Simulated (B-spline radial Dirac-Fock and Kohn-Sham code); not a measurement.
**X-ray lines that fill the M3 vacancy in Bk**

System: atomic berkelium, [Rn] 5f11 (not the ground configuration).

Input file task.json (cfg lists n, l and occupation; rrms is the nuclear radius in fm):

```json
{"items": [{
  "Z": 97,
  "q": 0,
  "cfg": [[1, 0, 2], [2, 0, 2], [2, 1, 6], [3, 0, 2], [3, 1, 6], [3, 2, 10], [4, 0, 2], [4, 1, 6], [4, 2, 10], [4, 3, 14], [5, 0, 2], [5, 1, 6], [5, 2, 10], [5, 3, 11], [6, 0, 2], [6, 1, 6]],
  "A": 247,
  "rrms": 5.8153,
  "do": ["binding", "quiet", "decay"],
  "holes": ["K", "L1", "L2", "L3", "M1", "M2", "M3", "M4", "M5", "N1", "N2", "N3", "N4", "N5", "N6", "N7"]
}]}
```

Launch: `python xray_run.py task.json out`

Method: a relativistic independent-particle model: LDA orbitals of the hole state, radiative multipoles to third order, Auger rates from the Coulomb interaction with a continuum orbital, Dirac-Fock energies. Computed with a radial B-spline solver.

| line | multipole | energy (eV) | width (meV) | share (%) |
| --- | --- | --- | --- | --- |
| M3-M4 | E1 | 629.7 | 0.180 | 0.0934 |
| M3-M5 | E1 | 855.5 | 4.35 | 2.26 |
| M3-N1 | E1 | 3230.0 | 30.2 | 15.7 |
| M3-N2 | E2 | 3416.8 | 0.110 | 0.0571 |
| M3-N3 | E2 | 3730.6 | 0.0933 | 0.0485 |
| M3-N4 | E1 | 4025.5 | 14.1 | 7.31 |
| Mγ | E1 | 4082.1 | 104 | 54.1 |
| M3-N6 | E2 | – | 0.286 | 0.149 |
| M3-N7 | E2 | – | 1.70 | 0.885 |
| M3-O1 | E1 | 4579.9 | 7.96 | 4.14 |
| M3-O4 | E1 | 4848.7 | 3.23 | 1.68 |
| M3-O5 | E1 | 4860.3 | 24.4 | 12.7 |
| M3-P1 | E1 | 4924.1 | 1.52 | 0.790 |
| M3-O7 | E2 | 4981.4 | 0.0964 | 0.0501 |

The listed lines hold 100.0 % of the radiative rate. A dash stands for an energy that rests on an unreliable hole state. The radiative width is 0.192 eV in the length form and 0.191 eV in the velocity form; the two differ because the transition energies are not eigenvalue differences of the potential that gave the orbitals.
